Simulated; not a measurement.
Task: The mean radii <r> (bohr) of the occupied orbitals of an atom or ion are listed with their occupations. All-electron calculation, scalar-relativistic Kohn-Sham, Slater X-alpha with alpha = 0.667, spin-polarised, spherical densities, finite nucleus; Fermi nuclear charge, rms radius of each element as measured or else 0.836 A^(1/3) + 0.57 fm. Program: a radial shooting solver on a logarithmic mesh with Libxc functionals.

orbital  occ.      <r>
1s up       1  0.01555
1s down     1  0.01555
2s up       1  0.06543
2s down     1  0.06543
2p up       3  0.05969
2p down     3  0.05969
3s up       1   0.1689
3s down     1   0.1689
3p up       3   0.1712
3p down     3   0.1712
3d up       5   0.1552
3d down     5   0.1552
4s up       1   0.3704
4s down     1   0.3704
4p up       3   0.3957
4p down     3   0.3957
4d up       5   0.4146
4d down     5   0.4146
4f up       7   0.4292
4f down     7   0.4292
5s up       1   0.8090
5s down     1   0.8089
5p up       3   0.9211
5p down     3   0.9205
5d up       5    1.181
5d down     5    1.174
6s up       1    2.066
6s down     1    2.046
6p up       3    2.840
6p down     1    2.900

Name the element and its charge. Open shells, if any, are filled with parallel spins first.

Result: Z = 84, polonium, charge 0: Po in [Hg] 6p4. The 1s radius gives Z: for a bare nucleus <r> = (2 gamma + 1)/(2Z) with gamma = sqrt(1 - (Z/c)^2), 0.01536 bohr for Z = 84, and screening makes it slightly larger (0.01555 here). The occupations add up to 84, and the charge is Z minus that.

Run time: the calculation behind this needed 0.26 s (wall time) on one thread (processor not recorded).
